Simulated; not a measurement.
Reactions of C3H5AlS, SMILES `CSC#[C][AlH2]`.

Isolated molecules relaxed with PBE0-D4/def2-TZVP; ΔE leaves out vibrations. CCSD(T)/CBS adds triple-zeta CCSD(T) − MP2 to the extrapolated MP2 energy (def2 sets, frozen cores). This one scheme is used for every species. Functionals use def2-TZVPP. B3LYP here is the variant with VWN-RPA as its local correlation; programs differ in this. For Se outer-core shells are correlated without core-valence functions, which leaves a few kJ/mol of doubt a bond. Scalar relativity is left out up to krypton. Each species was taken in one conformer, which may not be the lowest.

| reaction | B2PLYP (kJ/mol) | B3LYP-D4 (kJ/mol) | MP2/CBS(def2) (kJ/mol) |
| --- | --- | --- | --- |
| `CSC#[C][AlH2]` + H₂ → `C#[C][AlH2]` + CH₃SH | -32 | -25 | -24 |
| `CSC#[C][AlH2]` + `CCN` → `CC[NH][AlH2]` + `C#CSC` | -23 | -24 | -26 |
| `CSC#[C][AlH2]` + `NCS` → `NC[S][AlH2]` + `C#CSC` | -37 | -38 | -44 |
| `CSC#[C][AlH2]` + H–F → `FC#[C][AlH2]` + CH₃SH | 111 | 111 | 135 |
| `CSC#[C][AlH2]` + H₂Se → `CSC#C[SeH]` + `[AlH3]` | 111 | 108 | 111 |
| `CSC#[C][AlH2]` + orthosilicic acid → `O[Si](O)(O)[O][AlH2]` + `C#CSC` | -86 | -86 | -87 |
| `CSC#[C][AlH2]` + `OC[SiH2][SiH3]` → `[AlH2][O]C[SiH2][SiH3]` + `C#CSC` | -66 | -67 | -67 |
| `CSC#[C][AlH2]` + `C[SiH2]C` → `C[SiH2][CH2][AlH2]` + `C#CSC` | 73 | 70 | 66 |
| `CSC#[C][AlH2]` + `[SiH3][SeH]` → `[AlH2][Se][SiH3]` + `C#CSC` | -51 | -51 | -63 |
| `CSC#[C][AlH2]` + H₂ → `C#CSC` + `[AlH3]` | 60 | 61 | 68 |

(1) Give the CCSD(T)/CBS values in the same order. (Estimate.)

Largest T1 diagnostic: 0.014, for `[AlH2][O]C[SiH2][SiH3]`.

## Answers

(1) The calculation gave: -36, -25, -42, 120, 114, -87, -66, 65, -60, 60 kJ/mol.

Wall times of runs on species here (2 to 14 atoms): PBE0-D4/def2-TZVPP single point (22 runs), 0.05 to 7 s each; PBE0-D4/def2-TZVP vibrational analysis (18 runs), 0.15 s to 6 min each. They ran on 2 to 4 threads of various AMD EPYC, Arm Neoverse and Intel Xeon processors (where recorded). Some hosts were shared, so the times are rough. The program was a development build.
